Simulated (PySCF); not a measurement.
The vertical singlet excitations below were computed for one of the candidates. Method used: TDDFT B3LYP/def2-SVPD, vertical, gas phase, core orbitals frozen in the response in PySCF. Geometries: GFN2-xTB, one conformer each.

```
state  ν̃ (cm⁻¹)       f  main configurations (H = HOMO, L = LUMO)
   S1      32640  0.0000                                 H→L (99%)
   S2      37820  0.0022                               H→L+1 (97%)
   S3      42410   0.044                               H→L+2 (98%)
   S4      46330  0.0037                  H-2→L (80%), H→L+3 (15%)
   S5      46770  0.0042                               H-1→L (86%)
   S6      47370   0.058                  H→L+3 (82%), H-2→L (16%)
   S7      50460   0.010                H-1→L+1 (49%), H→L+4 (45%)
   S8      51030  0.0040                H→L+4 (53%), H-1→L+1 (40%)
```

Question: Which candidate is it?
A. `C1=CC=CCC=C1`
B. `CN(C)P1C=C1`
C. `C1CC21C=CC=C2`
D. `CC1P(N)C=1C`

Answer: B. Its S1, at 4.05 eV, is the lowest among the candidates; the nearest of the others has S1 at 4.70 eV. S1 is HOMO→LUMO (99%). Löwdin shares by element: HOMO nitrogen 48%, phosphorus 20%, carbon 12% or more (atoms not listed hold the other 20%); LUMO carbon 74% or more, phosphorus 8%, hydrogen 7% or more. At the same level the other candidates give, for their lowest levels:
- `CC1=C(C)P1N`: 5.08 eV (f 0.000); 5.42 eV (f 0.011); 5.52 eV (f 0.010); 5.87 eV (f 0.032); 6.06 eV (f 0.012); T1 4.53 eV; HOMO -5.93, LUMO 0.30 eV
- `C1=CC=CCC=C1`: 4.83 eV (f 0.103); 5.02 eV (f 0.007); 6.08 eV (f 0.001); 6.35 eV (f 0.017); 6.38 eV (f 0.299); T1 3.29 eV; HOMO -6.34, LUMO -1.03 eV
- `C1=CC2(C=C1)CC2`: 4.70 eV (f 0.056); 5.80 eV (f 0.000); 6.03 eV (f 0.170); 6.30 eV (f 0.000); 6.38 eV (f 0.018); T1 3.02 eV; HOMO -5.96, LUMO -0.82 eV

Conformer computed: `[CH3:1][N:2]([CH3:3])[P:4]1[CH:5]=[CH:6]1`: C1–N2–P4–C5 -91°.
Triplets come from the Tamm–Dancoff approximation.

Time and hardware: 4 timed runs behind this (TDDFT B3LYP/def2-SVPD; inputs of 14 to 15 atoms) took 22 s to 1.9 min of wall time each, on one thread of Arm Neoverse V2 (where recorded). Some hosts were shared, so the times are rough.
